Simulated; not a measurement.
Reactions of CH5BOS (`COBS`).

Calculated with an electronic-structure code (gas phase, PBE0-D4/def2-TZVP geometries, no zero-point term in ΔE). CCSD(T)/CBS is the MP2 limit (def2-TZVPP, def2-QZVPP) plus CCSD(T) − MP2 in def2-TZVPP, frozen cores. This one scheme is used for every species, atoms too. Double bonds are as drawn, so ΔE can hold a change between cis and trans. Functionals use def2-TZVPP. No spin–orbit coupling; open shells (•) take unrestricted orbitals. Spin–orbit coupling would lower the free atoms: a little for Cl. Each species was taken in one conformer, which may not be the lowest.

```json
{"reaction": "`COBS` → `BSCO`", "CCSD(T)/CBS(def2) (kcal/mol)": "37.5"}
{"reaction": "`COBS` + `C[SiH](N)Cl` → `COBCl` + `C[SiH](N)S`", "CCSD(T)/CBS(def2) (kcal/mol)": "?"}
{"reaction": "`COBS` + `[CH3][AlH2]` → `[CH3][AlH][BH]S` + CH₃OH", "CCSD(T)/CBS(def2) (kcal/mol)": "34.6"}
{"reaction": "`COBS` + `CBCl` → `SBBCl` + `COC`", "CCSD(T)/CBS(def2) (kcal/mol)": "55.3"}
{"reaction": "`COBS` + `C/C(Cl)=C/F` → `F/C=C(\\Cl)BS` + `COC`", "CCSD(T)/CBS(def2) (kcal/mol)": "?"}
{"reaction": "`COBS` + `F[C](F)F`• → `CO[B]S`• + `FC(F)F`", "CCSD(T)/CBS(def2) (kcal/mol)": "-4.4"}
{"reaction": "`COBS` + `C=CC(F)S` → `COB(F)S` + `C=CCS`", "CCSD(T)/CBS(def2) (kcal/mol)": "?"}
{"reaction": "`COBS` + `[OH]`• → `CO[B]S`• + H₂O", "CCSD(T)/CBS(def2) (kcal/mol)": "-16.5"}
{"reaction": "`COBS` → `BS` + `C=O`", "CCSD(T)/CBS(def2) (kcal/mol)": "55.0"}
{"reaction": "`COBS` + Cl• → `CO[B]S`• + HCl", "CCSD(T)/CBS(def2) (kcal/mol)": "2.3"}
```

Fill in the missing values. (Estimate.)

The calculation gave: `COBS` + `C[SiH](N)Cl` → `COBCl` + `C[SiH](N)S`: +7.1 kcal/mol; `COBS` + `C/C(Cl)=C/F` → `F/C=C(\Cl)BS` + `COC`: +34.1 kcal/mol; `COBS` + `C=CC(F)S` → `COB(F)S` + `C=CCS`: -48.7 kcal/mol.

Largest T1 diagnostic: 0.015, for `C=O`.

Wall-clock times of runs on species here (2 to 11 atoms): PBE0-D4/def2-TZVPP single point (24 runs), 0.2 to 4 s each on 2 to 4 threads; PBE0-D4/def2-TZVP vibrational analysis (18 runs), 0.8 s to 2 min each on 2 to 4 threads, plus one NVIDIA H100 GPU for one of the runs. They ran on various AMD EPYC, Arm Neoverse and Intel Xeon processors (where recorded). Some hosts and some GPUs were shared, so the times are rough. The program was a development build.
